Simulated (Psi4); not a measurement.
Intended: cyanoethylene (C$_{3}$H$_{3}$N), singlet, at a GFN2-xTB geometry, CCSD/6-31G in Psi4 1.11.

The Psi4 input:
```
memory 2 GB

molecule mol {
0 1
C    -0.18079014   -1.61580414    0.00036893
C     0.56661727   -0.51823197   -0.00249564
C     0.56661727   -0.51823197   -0.00249564
C     0.00984574    0.77832356    0.00014554
H    -1.25731398   -1.56538366    0.00488629
H     0.26122400   -2.59764951   -0.00171648
H     1.64864793   -0.55402136   -0.00703253
N    -0.43237074    1.83590426    0.00224997
}

set basis 6-31g
set reference rhf

energy('ccsd')
print_variables()
```

What the program printed (banner, timings and long lists left out):

```
Traceback (most recent call last):
  File "psi4", line 375, in <module>
  File "<string>", line 15, in <module>
  File "site-packages/psi4/driver/molutil.py", line 285, in geometry
  File "site-packages/qcelemental/molparse/from_string.py", line 277, in from_string
  File "site-packages/qcelemental/molparse/from_arrays.py", line 97, in from_input_arrays
  File "site-packages/qcelemental/molparse/from_arrays.py", line 352, in from_arrays
  File "site-packages/qcelemental/molparse/from_arrays.py", line 612, in validate_and_fill_geometry

qcelemental.exceptions.ValidationError: Following atoms are too close: [(1, np.int64(2), np.float64(0.0))]

Printing out the relevant lines from the Psithon --> Python processed input file:
    from psi4.driver.wrapper_database import database, db, DB_RGT, DB_RXN
    from psi4.driver.wrapper_autofrag import auto_fragments
    psi4_io = core.IOManager.shared_object()
    core.set_memory_bytes(2000000000)

--> mol = geometry("""
    0 1
    C    -0.18079014   -1.61580414    0.00036893
    C     0.56661727   -0.51823197   -0.00249564
    C     0.56661727   -0.51823197   -0.00249564
    C     0.00984574    0.77832356    0.00014554

!---------------------------------------------------------------------!
!                                                                     !
!  Following atoms are too close: [(1, np.int64(2), np.float64(0.0))] !
!                                                                     !
!---------------------------------------------------------------------!
```

**Question.** What went wrong, and how is it mended?

**Answer.** The line of atom 2 was pasted twice. The program stops before any SCF cycle: `qcelemental.exceptions.ValidationError: Following atoms are too close: [(1, np.int64(2), np.float64(0.0))]`. Mend: delete the second copy.
```diff
 0 1
-C    -0.18079014   -1.61580414    0.00036893
-C     0.56661727   -0.51823197   -0.00249564
-C     0.56661727   -0.51823197   -0.00249564
-C     0.00984574    0.77832356    0.00014554
-H    -1.25731398   -1.56538366    0.00488629
-H     0.26122400   -2.59764951   -0.00171648
-H     1.64864793   -0.55402136   -0.00703253
-N    -0.43237074    1.83590426    0.00224997
+  C    -0.180790   -1.615804    0.000369
+  C     0.566617   -0.518232   -0.002496
+  C     0.009846    0.778324    0.000146
+  H    -1.257314   -1.565384    0.004886
+  H     0.261224   -2.597650   -0.001716
+  H     1.648648   -0.554021   -0.007033
+  N    -0.432371    1.835904    0.002250
 }
```
The mended run converges to -170.09461 Eh.
